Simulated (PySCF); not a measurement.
Ligand exchange on a metal centre used in film growth or etching (Hf CH3-H). Isolated molecules, 0 K electronic values unless said otherwise. One relaxed conformer stands for each flexible species; it need not be the lowest.

The LUMO from two functionals at the same geometries (r2SCAN-D4/def2-SVP), both in PySCF: PBE-D3(BJ)/def2-TZVP and B3LYP-D3(BJ)/def2-TZVP. B3LYP has the VWN-RPA correlation part, as in Gaussian. 

| species | B3LYP-D3(BJ)/def2-TZVP (eV) |
|---|---|
| 1 of 4 CH3 replaced by H ([Hf(CH3)3(H)]) | -0.95 |
| 2 of 4 CH3 replaced by H ([Hf(CH3)2(H)2]) | -1.49 |
| 4 of 4 CH3 replaced by H ([Hf(H)4]) | -2.34 |

**Question.** What does PBE-D3(BJ)/def2-TZVP give for each?

**Answer.** 
- 1 of 4 CH3 replaced by H ([Hf(CH3)3(H)]): -1.67
- 2 of 4 CH3 replaced by H ([Hf(CH3)2(H)2]): -2.16
- 4 of 4 CH3 replaced by H ([Hf(H)4]): -3.07
Over these rows, drawn at random from the members with no instability flagged (it was tested for open shells, ions and some series alone), PBE minus B3LYP-D3(BJ): mean -0.71 eV, from -0.73 eV to -0.67 eV.
